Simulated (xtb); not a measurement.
xtb input (GFN2-xTB):

```bash
xtb mol.xyz --gfn 2 --ohess tight --chrg 0 --uhf 1
```
mol.xyz:
```
5

Zn    -1.39202773    -0.88317472    -1.12275417
C      0.11384143     0.12010008     0.15989251
H      0.63904741    -0.64922133     0.67883104
H     -0.26989481     0.82213626     0.84681922
H      0.80593059     0.65791332    -0.50388160
```

Output:

```
-----------------------------------------------------------
     |                   =====================                   |
     |                           x T B                           |
     |                   =====================                   |
     |                         S. Grimme                         |
     |          Mulliken Center for Theoretical Chemistry        |
     |                    University of Bonn                     |
      -----------------------------------------------------------

   xtb is free software: you can redistribute it and/or modify it under
   the terms of the GNU Lesser General Public License as published by
   the Free Software Foundation, either version 3 of the License, or
   (at your option) any later version.

   xtb is distributed in the hope that it will be useful,
   but WITHOUT ANY WARRANTY; without even the implied warranty of
   MERCHANTABILITY or FITNESS FOR A PARTICULAR PURPOSE.  See the
   GNU Lesser General Public License for more details.

   Cite this work as:
   * C. Bannwarth, E. Caldeweyher, S. Ehlert, A. Hansen, P. Pracht,
     J. Seibert, S. Spicher, S. Grimme, WIREs Comput. Mol. Sci., 2020, 11,
     e01493. DOI: 10.1002/wcms.1493

   for GFN2-xTB:
   * C. Bannwarth, S. Ehlert and S. Grimme., J. Chem. Theory Comput., 2019,
     15, 1652-1671. DOI: 10.1021/acs.jctc.8b01176
   for GFN1-xTB:
   * S. Grimme, C. Bannwarth, P. Shushkov, J. Chem. Theory Comput., 2017,
     13, 1989-2009. DOI: 10.1021/acs.jctc.7b00118
   for GFN0-xTB:
   * P. Pracht, E. Caldeweyher, S. Ehlert, S. Grimme, ChemRxiv, 2019, preprint.
     DOI: 10.26434/chemrxiv.8326202.v1
   for GFN-FF:
   * S. Spicher and S. Grimme, Angew. Chem. Int. Ed., 2020, 59, 15665-15673.
     DOI: 10.1002/anie.202004239

   for ALPB and GBSA implicit solvation:
   * S. Ehlert, M. Stahn, S. Spicher, S. Grimme, J. Chem. Theory Comput.,
     2021, 17, 4250-4261. DOI: 10.1021/acs.jctc.1c00471

   for ddCOSMO and CPCM-X implicit solvation:
   * M. Stahn, S. Ehlert, S. Grimme, J. Phys. Chem. A,
     2023, XX, XXXX-XXXX. DOI: 10.1021/acs.jpca.3c04382

   for DFT-D4:
   * E. Caldeweyher, C. Bannwarth and S. Grimme, J. Chem. Phys., 2017,
     147, 034112. DOI: 10.1063/1.4993215
   * E. Caldeweyher, S. Ehlert, A. Hansen, H. Neugebauer, S. Spicher,
     C. Bannwarth and S. Grimme, J. Chem. Phys., 2019, 150, 154122.
     DOI: 10.1063/1.5090222
   * E. Caldeweyher, J.-M. Mewes, S. Ehlert and S. Grimme, Phys. Chem. Chem. Phys.
     2020, 22, 8499-8512. DOI: 10.1039/D0CP00502A

   for sTDA-xTB:
   * S. Grimme and C. Bannwarth, J. Chem. Phys., 2016, 145, 054103.
     DOI: 10.1063/1.4959605

   in the mass-spec context:
   * V. Asgeirsson, C. Bauer and S. Grimme, Chem. Sci., 2017, 8, 4879.
[...]
   full:       -0.233      -0.146      -0.186       0.843
molecular quadrupole (traceless):
                xx          xy          yy          xz          yz          zz
 q only:        0.603       1.067      -0.517       1.377       0.832      -0.086
  q+dip:        0.271       0.477      -0.231       0.614       0.370      -0.040
   full:       -0.080      -0.205       0.082      -0.261      -0.177      -0.002

           -------------------------------------------------
          |                Geometry Summary                 |
           -------------------------------------------------

      molecular mass/u    :       80.4123407
   center of mass at/Å    :       -1.1036180      -0.6635412      -0.8576217
  moments of inertia/u·Å² :        0.3175391E+01   0.6466982E+02   0.6467056E+02
rotational constants/cm⁻¹ :        0.5308836E+01   0.2606723E+00   0.2606693E+00

 * 3 selected distances

     #   Z          #   Z                                           value/Å
     2   6 C        3   1 H                                       1.0844294
     2   6 C        4   1 H                                       1.0844127 (min)
     2   6 C        5   1 H                                       1.0844429 (max)

 * 1 distinct bonds (by element types)

   Z      Z             #   av. dist./Å        max./Å        min./Å
   1 H    6 C           3     1.0844283     1.0844429     1.0844127

           -------------------------------------------------
          |               Frequency Printout                |
           -------------------------------------------------
 projected vibrational frequencies (cm⁻¹)
eigval :       -0.00    -0.00     0.00     0.00     0.00     0.00
eigval :      334.14   448.09   448.15  1131.06  1473.06  1473.28
eigval :     3020.33  3038.27  3038.36
 reduced masses (amu)
   1: 14.05   2: 64.75   3: 63.93   4: 49.85   5:  9.00   6:  2.60   7: 20.40   8:  2.54
   9:  2.54  10:  2.82  11:  1.79  12:  1.79  13:  1.20  14:  1.99  15:  1.99
 IR intensities (km·mol⁻¹)
   1:  0.38   2:  0.07   3:  0.06   4:  0.02   5:  0.38   6:  0.01   7: 29.26   8: 35.10
   9: 35.12  10:  8.38  11:  0.02  12:  0.02  13:  4.88  14: 70.87  15: 70.93
 Raman intensities (Ä⁴*amu⁻¹)
   1:  0.00   2:  0.00   3:  0.00   4:  0.00   5:  0.00   6:  0.00   7:  0.00   8:  0.00
   9:  0.00  10:  0.00  11:  0.00  12:  0.00  13:  0.00  14:  0.00  15:  0.00
 output can be read by thermo (or use thermo option).
 writing <g98.out> molden fake output.
 recommended (thermochemical) frequency scaling factor: 1.0
           -------------------------------------------------
          |             Thermodynamic Functions             |
           -------------------------------------------------

c3v symmetry found (for desy threshold:  0.10E+00) used in thermo

          ...................................................
          :                      SETUP                      :
          :.................................................:
          :  # frequencies                           9      :
          :  # imaginary freq.                       0      :
          :  linear?                             false      :
          :  only rotor calc.                    false      :
          :  symmetry                              c3v      :
          :  rotational number                       3      :
          :  scaling factor                  1.0000000      :
          :  rotor cutoff                   50.0000000 cm⁻¹ :
          :  imag. cutoff                  -20.0000000 cm⁻¹ :
          :.................................................:

    mode    ω/cm⁻¹     T·S(HO)/kcal·mol⁻¹    T·S(FR)/kcal·mol⁻¹   T·S(vib)
   ------------------------------------------------------------------------
   ------------------------------------------------------------------------
Note: The following floating-point exceptions are signalling: IEEE_DENORMAL
normal termination of xtb

   temp. (K)  partition function   enthalpy   heat capacity  entropy
                                   cal/mol     cal/K/mol   cal/K/mol   J/K/mol
 298.15  VIB   1.60                  591.807      4.757      2.925
         ROT  0.293E+04              888.752      2.981     18.848
         INT  0.471E+04             1480.559      7.738     21.772
         TR   0.698E+27             1481.254      4.968     39.050
         TOT                        2961.8130    12.7057    60.8229   254.4830

       T/K    H(0)-H(T)+PV         H(T)/Eh          T*S/Eh         G(T)/Eh
   ------------------------------------------------------------------------
    298.15    0.471995E-02    0.375364E-01    0.288989E-01    0.863745E-02
   ------------------------------------------------------------------------

         :::::::::::::::::::::::::::::::::::::::::::::::::::::
         ::                  THERMODYNAMIC                  ::
         :::::::::::::::::::::::::::::::::::::::::::::::::::::
         :: total free energy          -4.136390074414 Eh   ::
         ::.................................................::
         :: total energy               -4.145027520383 Eh   ::
         :: zero point energy           0.032816417409 Eh   ::
         :: G(RRHO) w/o ZPVE           -0.024178971440 Eh   ::
         :: G(RRHO) contrib.            0.008637445969 Eh   ::
         :::::::::::::::::::::::::::::::::::::::::::::::::::::

optimized geometry written to: xtbopt.xyz

           -------------------------------------------------
          | TOTAL ENERGY               -4.145027520383 Eh   |
          | TOTAL ENTHALPY             -4.107491153492 Eh   |
          | TOTAL FREE ENERGY          -4.136390074414 Eh   |
          | GRADIENT NORM               0.000055396873 Eh/α |
          | HOMO-LUMO GAP               5.451450361132 eV   |
           -------------------------------------------------

------------------------------------------------------------------------
------------------------------------------------------------------------
 total:
 SCF:
 ANC optimizer:
 analytical hessian:
```
